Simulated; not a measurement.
C2H2ClFSn, SMILES `C#[C][SnH]([F])[Cl]`. Charge 0, multiplicity 1. Sn: def2 effective core potential.

```csv
atom,x (Å),y (Å),z (Å)
C1,-0.230,-1.968,-0.910
C2,-0.146,-0.885,-0.389
Sn3,-0.043,0.975,0.479
F4,0.829,0.731,2.158
Cl5,1.387,2.299,-0.747
H6,-0.297,-2.929,-1.368
H7,-1.499,1.776,0.777
```

(1) List the harmonic frequencies (cm⁻¹, unscaled) at PBE0-D4/def2-TZVP. (Best estimate.)

(2) Is this a minimum?

(3) Give the ideal-gas thermochemistry at 298.15 K and 1 bar (rigid rotor, harmonic oscillator; point group C1, symmetry number 1).

(4) And at 400, 500, 600, 800 and 1000 K?

(5) Rotational constants (cm⁻¹)?

Results:

(1) Computed: 82, 112, 147, 250, 258, 389, 472, 566, 574, 639, 737, 742, 2015, 2158, 3461.

(2) Yes, all 15 modes are real.

(3) Zero-point energy 75.4 kJ/mol; H(298) − E = 96.7 kJ/mol; entropy 363.7 J/(mol·K), of which translation 174.9, rotation 118.3, vibration 70.5; G(298) − E = -11.7 kJ/mol. Modes under 100 cm⁻¹ are hindered rotations or soft bends, so the harmonic entropy is rough.

(4) 
```json
{"T (K)": "400", "H − E (kJ/mol)": "107.9", "S (J/mol/K)": "395.8", "G − E (kJ/mol)": "-50.5"}
{"T (K)": "500", "H − E (kJ/mol)": "119.7", "S (J/mol/K)": "422.1", "G − E (kJ/mol)": "-91.4"}
{"T (K)": "600", "H − E (kJ/mol)": "132.0", "S (J/mol/K)": "444.7", "G − E (kJ/mol)": "-134.8"}
{"T (K)": "800", "H − E (kJ/mol)": "158.1", "S (J/mol/K)": "482.1", "G − E (kJ/mol)": "-227.6"}
{"T (K)": "1000", "H − E (kJ/mol)": "185.4", "S (J/mol/K)": "512.6", "G − E (kJ/mol)": "-327.2"}
```

(5) 0.09786, 0.05814, 0.04282.

Wall-clock times of runs on this molecule (7 atoms): PBE0-D4/def2-TZVP relaxation, 21 s; PBE0-D4/def2-TZVP vibrational analysis, 89 s. They ran on 4 threads of Intel Xeon Platinum 8259CL. The hosts were shared with other jobs. The program was a development build.
